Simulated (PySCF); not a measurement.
This PySCF input asks for the NMR shieldings of `[SiH2]1C[CH]([AlH][Br])C1`, C3H8AlBrSi; the geometry comes from GFN2-xTB.

```python
import basis_set_exchange as bse
import numpy as np
from pyscf import gto, dft
from pyscf.prop import nmr

atoms = """
Br    3.331522    2.224709   -0.511169
Al    2.077268    0.530276    0.298402
C     0.495799   -0.326147   -0.563201
C    -0.210741   -1.133939    0.564579
Si   -1.790972   -0.077426    0.381378
C    -0.645766    0.668084   -0.952170
H     2.488641    0.062203    1.706040
H     0.708223   -0.983032   -1.418518
H     0.297941   -1.051420    1.533500
H    -0.303006   -2.196602    0.345618
H    -2.971756   -0.783196   -0.113409
H    -2.115619    0.793236    1.512732
H    -0.382805    1.721430   -0.823518
H    -0.979407    0.551352   -1.982429
"""
names = dict.fromkeys(["Br", "Al", "C", "Si", "H"], "pcSseg-1")
basis = {el: gto.basis.parse(bse.get_basis(n, elements=[el], fmt="nwchem")) for el, n in names.items()}
mol = gto.M(atom=atoms, basis=basis, charge=0, verbose=0)
mf = dft.RKS(mol, xc="PBE0")
mf.grids.level = 2
mf.grids.alignment = dft.numint.BLKSIZE   # the property module wants whole blocks of grid points
mf.conv_tol = 1e-9
mf.kernel()

calc = nmr.RKS(mf)   # GIAO
C = mf.mo_coeff
Co = C[:, mf.mo_occ > 0]
resp = mf.gen_response(singlet=True, hermi=2)
def vind(x):   # induced exchange potential for any number of trial vectors
    d = np.einsum("pi,xij,qj->xpq", C, 2 * x.reshape(-1, C.shape[1], Co.shape[1]), Co, optimize=True)
    return np.einsum("xpq,pi,qj->xij", resp(d - d.transpose(0, 2, 1)), C, Co, optimize=True).ravel()
mo1, _ = nmr.rhf.solve_mo1(calc, with_cphf=vind)
sigma = calc.kernel(mo1)
for i, s in enumerate(sigma):   # ppm
    print("%2d %-2s %9.2f" % (i, mol.atom_pure_symbol(i), np.trace(s) / 3))
```

**Question.** What does it print?

**Answer.** 
```
 0 Br   2501.84
 1 Al    314.16
 2 C     164.73
 3 C     175.47
 4 Si    373.48
 5 C     175.90
 6 H      26.35
 7 H      29.13
 8 H      29.66
 9 H      29.91
10 H      26.49
11 H      26.60
12 H      30.07
13 H      29.76
```

These numbers come from an equivalent density-fitted implementation of the same equations, which agrees with the script to about 0.01 ppm for H and up to a few tenths of a ppm for heavy atoms, so last digits may differ.

Relativistic effects, spin–orbit coupling among them, are left out; they matter for Br and for the light atoms bonded to it.

Size and cost of the density-fitted run: 180 basis functions, 64 s wall time on 1 thread of an Arm Neoverse N1, shared host; peak memory 0.96 GiB.
